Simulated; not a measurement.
Reaction (formal exchange of groups at a Ge–N bond): `F[SiH](F)[NH][GeH3]` + `CBF` → `FB[CH2][GeH3]` + `N[SiH](F)F`

Calculated with an electronic-structure code (gas phase, PBE0-D4/def2-TZVP geometries, no zero-point term in ΔE). CCSD(T)/CBS adds triple-zeta CCSD(T) − MP2 to the extrapolated MP2 energy (def2 sets, frozen cores). This one scheme is used for every species. Functionals use def2-TZVPP. For Ge outer-core shells are correlated without core-valence functions, which leaves a few kJ/mol of doubt a bond. Scalar relativity is left out up to krypton. One conformer a species, not always the lowest.

```tsv
level	ΔE (kJ/mol)
ωB97M-V	12.7
SCS-MP2/def2-QZVPP	15.1
```

Q: What does CCSD(T)/CBS give? (An estimate is asked.)

A: the program gave: +11.3 kJ/mol. The listed levels differ from it by 1.4, 3.8 kJ/mol.

Largest T1 diagnostic among the species: 0.012.

In def2-TZVPP, CCSD(T) changes the Hartree–Fock value by −10.4 kJ/mol (the triples alone add −1.0 kJ/mol) and MP2 changes it by −11.5 kJ/mol.

CCSD(T)/CBS has its own doubt, a few kJ/mol and more with outer-core shells, so smaller differences from it don't rank the levels.

Wall times of runs on species here (7 to 10 atoms): PBE0-D4/def2-TZVPP single point (4 runs), 1.7 to 3.7 s each; PBE0-D4/def2-TZVP vibrational analysis (3 runs), 48 s to 2.4 min each. They ran on 2 to 4 threads of various AMD EPYC and Intel Xeon processors. The hosts were shared with other jobs. The program was a development build.
